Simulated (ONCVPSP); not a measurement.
## Wu-Cohen ONCV dataset for Lr (Z = 103), scalar-relativistic all-electron reference.

ONCVPSP 4.0.1 input, shortened (lines: element, Z, core and valence counts, functional; n l f; lmax; l rc ep ncon nbas qcut; lloc lpopt rc5 dvloc0; l nproj debl; icmod fcfact rcfact), Wu-Cohen, scalar-relativistic:

```
  Lr 103.00   13    5  -118130      upf
    1    0    2.00
    2    0    2.00
    2    1    6.00
    3    0    2.00
    3    1    6.00
    3    2   10.00
    4    0    2.00
    4    1    6.00
    4    2   10.00
    4    3   14.00
    5    0    2.00
    5    1    6.00
    5    2   10.00
    5    3   14.00
    6    0    2.00
    6    1    6.00
    7    0    1.00
    7    1    2.00
    3
    0    2.05    0.00    4    7    6.80
    1    2.85    0.00    3    7    5.60
    2    3.10    0.36    4    8    2.90
    3    0.90    0.00    3    7   12.40
    4    5    0.60    0.00
    0    2    1.60
    1    2    3.50
    2    3    1.90
    3    3    1.00
    3    3.50    1.50
```

In the d channel the program set the typed energies aside and used -0.158, 1.742, 3.642 Ha.

All-electron outer shells of the reference configuration (Wu-Cohen, scalar-relativistic, ld1.x):

```json
{"shell": "5d", "level (eV)": "-162.46", "outermost node (bohr)": "0.36", "outermost maximum (bohr)": "0.64"}
{"shell": "6s", "level (eV)": "-75.65", "outermost node (bohr)": "0.62", "outermost maximum (bohr)": "1.07"}
{"shell": "6p", "level (eV)": "-34.26", "outermost node (bohr)": "0.72", "outermost maximum (bohr)": "1.32"}
{"shell": "5f", "level (eV)": "-16.21", "outermost node (bohr)": "0.35", "outermost maximum (bohr)": "0.76"}
{"shell": "7s", "level (eV)": "-7.63", "outermost node (bohr)": "1.39", "outermost maximum (bohr)": "2.76"}
{"shell": "7p", "level (eV)": "-2.57", "outermost node (bohr)": "1.83", "outermost maximum (bohr)": "4.12"}
```

Results:

| Item | Value |
| --- | --- |
| Cutoffs needed | 179 Ha and 357 Ha (the cutoffs (Ha) at which the residual kinetic energy of the hardest occupied pseudo-wave falls to 1 and 0.1 mHa per electron) |
| Ghost test | ghosts flagged at negative energy: s at -1346.9 eV, s at -141.1 eV, p at -802.1 eV, d at -487.6 eV, f at -27.6 eV; GHOST(+) flagged for p at 50.6 eV, d at 128.4 eV; a true bound ghost makes a file unfit for plane-wave use |
| Largest excitation error | +35 meV (all-electron minus pseudo) for 5f14 6s2 6p6 6d1 7s1 7p0, out of 4 test configurations |
| rms error of d²Exc/dni dnj | 3.37 mHa without and 1.33 mHa with the model core |

Generation and tests took about 9.4 s on one core of a shared server CPU.
